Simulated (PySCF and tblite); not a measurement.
Values are calculated unless marked as measured or tabulated.
5 regioisomers of C3HBrClNS:

```tsv
isomer	SMILES
A	[Cl:1][c:2]1[cH:3][c:4]([Br:5])[s:6][n:7]1
B	[Cl:1][c:2]1[cH:3][s:4][n:5][c:6]1[Br:7]
C	[Cl:1][c:2]1[cH:3][c:4]([Br:5])[n:6][s:7]1
D	[Cl:1][c:2]1[cH:3][n:4][s:5][c:6]1[Br:7]
E	[Cl:1][c:2]1[n:3][s:4][cH:5][c:6]1[Br:7]
```

Each isomer is a Boltzmann average at 298.15 K over at most 5 conformers: GFN2-xTB geometries, energies PBE0/def2-SVP (IEF-PCM, cyclohexane) (D3(BJ) added where defined), GIAO shieldings mPW1PW91/pcSseg-1 (IEF-PCM, cyclohexane), GFN2-xTB thermal terms. Programs: PySCF with density fitting and tblite.

Task: What shifts does each isomer give (ppm)?

Result: 
A: ¹H (against TMS): 7.31 (H3, 1H). ¹³C (against TMS): 170.5 (C4), 159.8 (C2), 132.8 (C3).

B: ¹H (against TMS): 8.52 (H3, 1H). ¹³C (against TMS): 160.5 (C6), 157.7 (C3), 136.2 (C2).

C: ¹H (against TMS): 7.29 (H3, 1H). ¹³C (against TMS): 175.2 (C2), 159.0 (C4), 132.1 (C3).

D: ¹H (against TMS): 8.43 (H3, 1H). ¹³C (against TMS): 164.9 (C6), 160.9 (C3), 137.8 (C2).

E: ¹H (against TMS): 8.64 (H5, 1H). ¹³C (against TMS): 160.9 (C2), 160.8 (C5), 130.5 (C6).

Spin–orbit effects of the heavy atoms on shieldings are missing. At a carbon that bears Br the missing effect is some 10 ppm, beside I tens of ppm. Shifts are unscaled: against experiment ¹³C can be off by 15 ppm or more and ¹H by 0.8 ppm.

Run time: the calculation behind this (8 atoms in its input) needed 2.6 min (wall time) on one thread of Intel Xeon Platinum 8488C, with a peak memory of 0.9 GiB. The host was shared with other jobs.
